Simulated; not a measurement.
The numbers below are computed, except where a source is named.
The astatine ion At1.75+, 83.25 electrons, occupied as [Xe] 4f14 5d10 6p(up 2, down 2) 6s(up 0.75, down 0.5) (fractional occupations, a model configuration). Code: a radial shooting solver on a logarithmic mesh with Libxc functionals. Model: scalar-relativistic Kohn-Sham, PBE, spin-polarised, spherical densities, finite nucleus; Fermi nuclear charge, rms radius 5.5391 fm.

Normalised radial functions P(r) = r R(r), r in bohr:

```
   r/bohr * 5d up, o 6p up (the largest magnitude, 1.08, reaches the edge; | marks zero, & curves that meet)
 0.002651                             &
 0.003086                             &
 0.003564                             &
 0.004149                             &
  0.00483                             &
 0.005622                             &
 0.006493                             *o
 0.007559                             *o
   0.0088                             *o
  0.01024                             *o
  0.01193                             *o
  0.01377                             * o
  0.01603                             |*o
  0.01867                             |*o
  0.02173                             |* o
   0.0251                             | *o
  0.02922                             | *o
  0.03401                             |  &
   0.0396                             |  o*
   0.0461                             | o  *
  0.05324                             | o   *
  0.06198                             |o     *
  0.07215                            o|        *
    0.084                           o |         *
  0.09701                          o  |         *
   0.1129                         o   |        *
   0.1315                         o   |      *
   0.1531                          o  |   *
   0.1782                            &|
   0.2058                       *     | o
   0.2396                   *         |   o
   0.2789                *            |     o
   0.3247               *             |     o
   0.3749                 *           |   o
   0.4365                       *     o
   0.5081                         o   | *
   0.5916                     o       |          *
   0.6887                    o        |                  *
   0.7953                    o        |                       *
   0.9259                        o    |                          *
    1.078                             o                         *
    1.255                             |      o               *
    1.449                             |           o     *
    1.687                             |            *   o
    1.964                             |        *         o
    2.286                             |    *             o
    2.662                             |  *            o
    3.074                             |*           o
    3.579                             |*       o
    4.166                             *     o
     4.85                             *  o
    5.601                             *o
    6.521                             *o
    7.591                             &
```

5d up: eigenvalue -57.302 eV, 2 radial nodes at r = 0.174, 0.490 bohr, <r> = 1.12 bohr, 90 % of the charge inside 1.66 bohr. 6p up: eigenvalue -21.518 eV, 4 radial nodes at r = 0.0660, 0.189, 0.444, 1.07 bohr, <r> = 2.36 bohr, 90 % of the charge inside 3.42 bohr.

Timing: the calculation behind this needed 0.38 s of wall time on one thread (processor not recorded).
